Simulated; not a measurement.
Effect of the nuclear size on the protactinium ion Pa79+, [Ne] 3s2. Calculated with a radial shooting solver on a logarithmic mesh with Libxc functionals: Dirac Kohn-Sham, LDA (Slater exchange, Perdew-Wang correlation), spin-unpolarised, spherical densities, finite nucleus; Fermi nuclear charge, rms radius 5.6995 fm. The rms radius is varied about that value; shifts are against it.

| rms radius (fm) | total energy shift (eV) | density at nucleus (e/bohr^3) | 1s1/2 shift (meV) | 2s1/2 shift (meV) | 2p1/2 shift (meV) | 3s1/2 shift (meV) | 3p1/2 (empty) shift (meV) | 4s1/2 (empty) shift (meV) |
|---|---|---|---|---|---|---|---|---|
| 4.5596 | -118 | 6.408e+06 | -46300 | -7930 | -523 | -2200 | -181 | -879 |
| 5.3917 | -33.1 | 5.843e+06 | -13000 | -2220 | -147 | -616 | -50.7 | -246 |
| 5.6995 | 0 | 5.666e+06 | 0.000 | 0.000 | 0.000 | 0.000 | 0.000 | 0.000 |
| 5.8876 | 20.6 | 5.566e+06 | 8090 | 1380 | 91.8 | 384 | 31.7 | 153 |
| 7.0389 | 153 | 5.042e+06 | 60100 | 10300 | 685 | 2850 | 236 | 1140 |

Slopes of the eigenvalues against <r^2> in GHz/fm^2, as finite differences over the two radii next to the reference (eigenvalue slopes, not the field-shift constants of lines): 1s1/2 910000, 2s1/2 156000, 2p1/2 10300, 3s1/2 43200, 3p1/2 (empty) 3560, 4s1/2 (empty) 17300.

Time and hardware: 5 timed runs behind this took 0.04 s of wall time each, on one thread (processor not recorded).
